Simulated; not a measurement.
Basis sets compared for the cluster Li₁₉⁺. The state is a singlet with charge 1. Geometry PBE/def2-SVP. The program on 4 threads of Arm Neoverse V2 on a shared host; times are rough, and most runs start from earlier orbitals.

Cartesian coordinates in Å:
```
Li 3.132 0.341 -1.185
Li -3.813 1.945 1.259
Li -1.886 0.539 0.158
Li -1.722 2.961 -1.791
Li -1.598 0.014 -2.744
Li 1.310 0.688 -3.571
Li -2.074 -2.303 -0.597
Li 1.715 1.085 1.534
Li 1.910 3.456 -1.156
Li 2.484 -2.777 -2.452
Li 0.333 -3.778 0.652
Li -2.587 -1.588 2.364
Li 0.614 -1.333 -1.307
Li 2.676 -1.859 0.846
Li 0.848 -1.720 3.638
Li -0.615 3.149 1.016
Li -0.066 -1.060 1.242
Li 0.408 1.290 -0.952
Li -1.069 0.949 3.047
```

The restricted singlet is unstable towards broken spin symmetry in Hartree–Fock (as tested in another run); at PBE/def2-SVP, PBE/def2-TZVP, PBE0/def2-SVP, PBE0/def2-TZVP this wasn't settled. Another isomer (singlet) lies 0.65 eV lower at PBE0/def2-TZVP; other spin states weren't run for this one.

```
        level  functions  energy (Eh)  HOMO (eV)  LUMO (eV)  wall time
 PBE/def2-SVP        171    -142.2864      -5.32      -4.92        6 s
PBE0/def2-SVP        171    -142.3561      -5.66      -4.43      6.5 s
```

Problem. Estimate the rows for PBE/def2-TZVP (with forces), PBE0/def2-TZVP.

Solution. 
| level | functions | energy (Eh) | HOMO (eV) | LUMO (eV) | wall time |
| --- | --- | --- | --- | --- | --- |
| PBE/def2-TZVP (with forces) | 266 | -142.4066 | -5.37 | -4.97 | 7 s |
| PBE0/def2-TZVP | 266 | -142.4760 | -5.72 | -4.49 | 10 s |
